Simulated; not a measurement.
The numbers below are computed, except where a source is named.
Problem. Valence configurations of Pa II (all share [Rn]). Code: a radial shooting solver on a logarithmic mesh with Libxc functionals. Model: scalar-relativistic Kohn-Sham, r2SCAN, spin-polarised, spherical densities, finite nucleus; open shells are filled with parallel spins first (spin-orbit coupling, left out, can overturn this in heavy ions); meta-GGA in the generalised Kohn-Sham scheme; Fermi nuclear charge, rms radius 5.6995 fm. Order these by energy: 5f2 6d2; 5f1.5 7s2 7p0.5; 5f3 7s1; 5f1 6d1 7s2; 5f2 7s2; 5f3 6d0.5 7s0.5; 6d2 7s2; 5f2 7s1 7p1; 5f1 7s2 7p1; 6d4.

Solution. From the lowest, in eV above it: 5f2 7s2 0.000; 5f3 7s1 0.425; 5f3 6d0.5 7s0.5 1.286; 5f2 6d2 1.306; 5f1 6d1 7s2 1.959; 5f1.5 7s2 7p0.5 2.598; 5f2 7s1 7p1 2.930; 6d4 4.044; 6d2 7s2 5.608; 5f1 7s2 7p1 6.176. NIST lists [Rn] 5f2 7s2 as the ground configuration; this level of theory agrees among the configurations tried. The energies are those of spherical high-spin densities, not of single terms.

Timing: 10 timed runs behind this took 0.27 to 0.34 s of wall time each (median 0.32 s), on one thread (processor not recorded).
